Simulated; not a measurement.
Reactions of `[SiH3]B([SiH3])[SiH3]`.

Gas-phase electronic energies from the program, PBE0-D4/def2-TZVP geometries. CCSD(T)/CBS adds triple-zeta CCSD(T) − MP2 to the extrapolated MP2 energy (def2 sets, frozen cores). This one scheme is used for every species, atoms too. DFT in def2-TZVPP. B3LYP here is the variant with VWN-RPA as its local correlation; programs differ in this. Open shells (•) are unrestricted, without spin–orbit coupling. Spin–orbit coupling would lower the free atoms: a little for B, Cl, Si. Bonds to Se are less sure, by a few kJ/mol each and by 10 to 20 or more in all where they break to atoms, as the def2 sets lack core-valence functions. Scalar relativity is left out up to krypton. Each species was taken in one conformer, which may not be the lowest.

| reaction | B2PLYP (eV) | PBE0-D4 (eV) | B3LYP-D4 (eV) | CCSD(T)/CBS(def2) (eV) |
| --- | --- | --- | --- | --- |
| `[SiH3]B([SiH3])[SiH3]` + `C=C[SiH2]O` → `C=C[SiH2]O[SiH3]` + `[SiH3]B[SiH3]` | -1.15 | -0.91 | -1.10 | -1.09 |
| `[SiH3]B([SiH3])[SiH3]` + Cl• → `[SiH2]B([SiH3])[SiH3]`• + HCl | -1.18 | -1.33 | -1.18 | -1.20 |
| `[SiH3]B([SiH3])[SiH3]` + `[CH3]`• → `[SiH2]B([SiH3])[SiH3]`• + CH₄ | -1.45 | -1.53 | -1.45 | -1.42 |
| `[SiH3]B([SiH3])[SiH3]` + `[AlH3]` → `[AlH2][B]([SiH3])[SiH3]` + SiH₄ | -0.07 | -0.06 | -0.05 | -0.07 |
| `[SiH3]B([SiH3])[SiH3]` → `[SiH3]B[SiH2][SiH3]` | -0.15 | -0.17 | -0.14 | -0.14 |
| `[SiH3]B([SiH3])[SiH3]` → H• + `[SiH2]B([SiH3])[SiH3]`• | 3.36 | 3.22 | 3.38 | 3.47 |
| `[SiH3]B([SiH3])[SiH3]` + `F[C](F)F`• → `[SiH2]B([SiH3])[SiH3]`• + trifluoromethane | -1.44 | -1.47 | -1.41 | -1.49 |
| `[SiH3]B([SiH3])[SiH3]` + CH₄ → `CB([SiH3])[SiH3]` + SiH₄ | -0.05 | 0.02 | -0.02 | -0.01 |
| `[SiH3]B([SiH3])[SiH3]` + `CC[SeH]` → `[SiH3]CC[SeH]` + `[SiH3]B[SiH3]` | 0.07 | 0.18 | 0.12 | 0.10 |
| `[SiH3]B([SiH3])[SiH3]` → B• + 9 H• + 3 Si• | 38.77 | 39.00 | 39.47 | 39.33 |

Largest T1 diagnostic: 0.016, for `[SiH2]B([SiH3])[SiH3]`•.

Wall times of runs on species here (2 to 13 atoms): PBE0-D4/def2-TZVPP single point (17 runs), 0.2 to 16 s each on 2 to 4 threads, plus one NVIDIA H100 GPU for one of the runs; PBE0-D4/def2-TZVP vibrational analysis (14 runs), 1.5 s to 9 min each on 2 to 4 threads, plus one NVIDIA H100 GPU for one of the runs. They ran on various AMD EPYC, Arm Neoverse and Intel Xeon processors (where recorded). Some hosts and some GPUs were shared, so the times are rough. The program was a development build.
